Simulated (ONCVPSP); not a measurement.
**Hardness and transferability of assorted potentials**

Generated with ld1.x 7.5 (TM, RRKJ, ultrasoft, PAW), atompaw 4.2 or ONCVPSP 4.0.1. The cutoff is in Ry: for ld1.x and atompaw files where the sum of valence levels is converged to 10 mRy in a Bessel basis, for ONCV files where the hardest occupied wave has 1 mHa per electron of residual kinetic energy. The error is the largest all-electron minus pseudo excitation energy over each file’s own four to seven test configurations (ionisations up to +4, promotions, holes and added fractions of an electron), all of which were solved. The labels leave out finer settings (local radius, basis sizes, second energies), which also bear on the numbers. Spin-polarised tests are not counted. The rows are a selection from randomly drawn settings: files with unsolved tests, undetermined cutoffs or missed reference levels are left out.

```tsv
element	potential	cutoff (Ry)	largest error (meV)	bound ghosts
O	ONCV, PBEsol, scalar-relativistic, rc 0.75/1.45/1.30 (spd), local smoothed, core correction yes, reference 2s2 2p4, qcut 7.1/8.1/8.2, projectors 2/2/1	242	+2163	none
O	ONCV, PBEsol, scalar-relativistic, rc 0.40/1.90 (sp), local smoothed, core correction no, reference 1s2 2s2 2p3.75, qcut 39.1/8.3, projectors 3/2	990	+1578	none
Cl	ONCV, BLYP, scalar-relativistic, rc 1.25/1.55/1.35 (spd), local smoothed, core correction yes, reference 3s2 3p5, qcut 5.1/5.9/7.2, projectors 2/2/2	50	+59	none
Co	ONCV, PBEsol, scalar-relativistic, rc 1.30/0.85/1.00 (spd), local smoothed, core correction yes, reference 3s2 3p6 3d7 4s1.5, qcut 11.3/9.3/16.6, projectors 2/2/2	197	+0.4	none
```

Fill in the row for Pt: ONCV, BLYP, scalar-relativistic, rc 1.60/1.35/1.60 (spd), local smoothed, core correction no, reference 5s2 5p6 5d9.5 6s0.5, qcut 9.5/13/5.4, projectors 2/1/2.

cutoff 93 Ry, largest error +8.1 meV, bound ghosts: none.

Fill in the row for Ra: ONCV, PBE, fully relativistic, rc 2.70/3.40/2.70 (spd), local smoothed, core correction yes, reference 6s2 6p6 7s0.5, qcut 5.6/3.4/3.9, projectors 2/2/3.

cutoff 17 Ry, largest error -16 meV, bound ghosts: none.

Fill in the row for Rb: ONCV, PBEsol, scalar-relativistic, rc 1.95/1.65/1.65 (spd), local d, core correction yes, reference 4s2 4p6, qcut 6/5.4/6.9, projectors 2/3/0.

cutoff 29 Ry, largest error -3.9 meV, bound ghosts: none.

Run times: 7 timed runs behind this took 3.2 to 19 s of wall time each (median 6.2 s), on one thread (processor not recorded).
